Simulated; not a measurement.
Cu(NCMe)(vinyl) (C₄H₆CuN). Total charge 0; singlet. Geometry r2SCAN-D4/def2-SVP.

```xyz
12

C     0.293   -1.083   -1.800
C     0.325   -1.893   -2.999
C     0.193    1.647    2.240
C    -0.823    1.712    3.124
Cu    0.229    0.595    0.684
N     0.269   -0.432   -0.836
H     1.288   -1.766   -3.516
H    -0.486   -1.593   -3.681
H     0.198   -2.956   -2.743
H     1.057    2.289    2.497
H    -1.750    1.133    3.005
H    -0.793    2.347    4.025
```

Task: Estimate the orbital energies around the gap (eV) with PBE-D4/def2-SVP, PBE-D4/def2-TZVP, revPBE-D4/def2-TZVP, PBE0-D4/def2-TZVP, ωB97X-V/def2-TZVP.

Result: 
| orbital | PBE-D4/def2-SVP | PBE-D4/def2-TZVP | revPBE-D4/def2-TZVP | PBE0-D4/def2-TZVP | ωB97X-V/def2-TZVP |
| --- | --- | --- | --- | --- | --- |
| HOMO−9 | -9.50 | -9.57 | -9.51 | -11.15 | -13.75 |
| HOMO−8 | -9.37 | -9.55 | -9.49 | -11.03 | -13.59 |
| HOMO−7 | -7.98 | -8.18 | -8.13 | -9.56 | -12.01 |
| HOMO−6 | -6.01 | -6.22 | -6.15 | -7.72 | -10.16 |
| HOMO−5 | -5.96 | -6.19 | -6.10 | -7.58 | -10.00 |
| HOMO−4 | -5.43 | -5.66 | -5.57 | -7.41 | -9.86 |
| HOMO−3 | -5.13 | -5.51 | -5.43 | -7.41 | -9.85 |
| HOMO−2 | -5.13 | -5.51 | -5.42 | -7.30 | -9.68 |
| HOMO−1 | -4.72 | -4.95 | -4.86 | -5.94 | -8.17 |
| HOMO | -4.44 | -4.67 | -4.58 | -5.64 | -7.93 |
| LUMO | -1.57 | -1.73 | -1.65 | -0.79 | 1.43 |
| LUMO+1 | -1.55 | -1.72 | -1.64 | -0.78 | 1.44 |
| LUMO+2 | -0.19 | -0.68 | -0.65 | -0.01 | 1.66 |
| LUMO+3 | 0.51 | 0.15 | 0.25 | 1.22 | 2.76 |
| LUMO+4 | 0.85 | 0.53 | 0.53 | 1.32 | 3.57 |
| LUMO+5 | 1.92 | 1.44 | 1.50 | 2.29 | 4.23 |

Wall-clock times with 12 atoms in the input: PBE-D4/def2-SVP single point, 1.7 s; revPBE-D4/def2-TZVP single point, 3.1 s; PBE-D4/def2-TZVP single point, 3.6 s; PBE0-D4/def2-TZVP single point, 5.5 s; wB97X-V/def2-TZVP single point, 12 s. They ran on 4 threads of Arm Neoverse V1. Launch command: `dft run in.yaml --threads 4 --pin off --events-out ev --progress --plain --max-ram 4787MiB`. Each time covers all that its run computed. The hosts were shared, so the times are rough. The program was a development build.
